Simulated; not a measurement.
Reactions of CH₆BBrSi₂, SMILES `[SiH3]C1B[SiH]1Br`.

Computed with an electronic-structure code on PBE0-D4/def2-TZVP structures; ΔE is electronic, products minus reactants. CBS: MP2 limit from def2 TZ/QZ plus the TZ coupled-cluster correction, frozen cores. This one scheme is used for every species, atoms too. DFT in def2-TZVPP. B3LYP here is the variant with VWN-RPA as its local correlation; programs differ in this. Open shells (•) are unrestricted, without spin–orbit coupling. Spin–orbit coupling would lower the free atoms: a little for B, C, Si; clearly for Br. For Br, Ge, Se outer-core shells are correlated without core-valence functions, so the limit isn't a true one: a few kJ/mol of doubt a bond, and 10 to 20 or more in all where bonds break to atoms. Scalar relativity is left out up to krypton. Each species was taken in one conformer, which may not be the lowest.

| reaction | CCSD(T)/CBS(def2) (kJ/mol) |
| --- | --- |
| `[SiH3][C@H]1B[Si@@H]1Br` + `C#C[SeH]` → `C#C[Se][SiH3]` + `Br[SiH]1BC1` | -41 |
| `[SiH3][C@H]1B[Si@@H]1Br` + H₂ → `[SiH3]C1B[SiH2]1` + HBr | 78 |
| `[SiH3][C@H]1B[Si@@H]1Br` + `O[CH2][AlH][Cl]` → `[SiH3]O[CH2][AlH][Cl]` + `Br[SiH]1BC1` | ? |
| `[SiH3][C@H]1B[Si@@H]1Br` + `CS[Si]O` → `CS[Si]O[SiH3]` + `Br[SiH]1BC1` | -67 |
| `[SiH3][C@H]1B[Si@@H]1Br` + `[SiH3][S][GeH3]` → `[SiH3][SiH2][S][GeH3]` + `Br[SiH]1BC1` | ? |
| `[SiH3][C@H]1B[Si@@H]1Br` → `Br[SiH]1BC1` + `[SiH2]` | 261 |
| `[SiH3][C@H]1B[Si@@H]1Br` + `CBN` → `CBN[SiH3]` + `Br[SiH]1BC1` | ? |
| `[SiH3][C@H]1B[Si@@H]1Br` → B• + Br• + C• + 6 H• + 2 Si• | 3593 |
| `[SiH3][C@H]1B[Si@@H]1Br` + `O[SiH2]S` → `[SiH3]O[SiH2]S` + `Br[SiH]1BC1` | -78 |
| `[SiH3][C@H]1B[Si@@H]1Br` + H₂ → `Br[SiH]1BC1` + SiH₄ | 5 |

Q: Fill in the missing values. (Best estimate.)

A: The calculation gave: `[SiH3][C@H]1B[Si@@H]1Br` + `O[CH2][AlH][Cl]` → `[SiH3]O[CH2][AlH][Cl]` + `Br[SiH]1BC1`: -72.1 kJ/mol; `[SiH3][C@H]1B[Si@@H]1Br` + `[SiH3][S][GeH3]` → `[SiH3][SiH2][S][GeH3]` + `Br[SiH]1BC1`: +21.5 kJ/mol; `[SiH3][C@H]1B[Si@@H]1Br` + `CBN` → `CBN[SiH3]` + `Br[SiH]1BC1`: -13.1 kJ/mol.

Largest T1 diagnostic: 0.014, for `CS[Si]O[SiH3]`.

Wall times of runs on species here (2 to 12 atoms): PBE0-D4/def2-TZVPP single point (19 runs), 0.05 to 7.5 s each on 2 to 4 threads; PBE0-D4/def2-TZVP relaxation (19 runs), 0.15 to 87 s each on 2 to 4 threads; CCSD(T)/def2-TZVPP single point (19 runs), 0.1 s to 11 min each on 2 to 4 threads, plus one NVIDIA H100 GPU for one of the runs; PBE0-D4/def2-TZVP vibrational analysis (16 runs), 0.15 s to 4.9 min each on 2 to 4 threads. They ran on various AMD EPYC, Arm Neoverse and Intel Xeon processors (where recorded). Some hosts and some GPUs were shared with other jobs. The program was a development build.
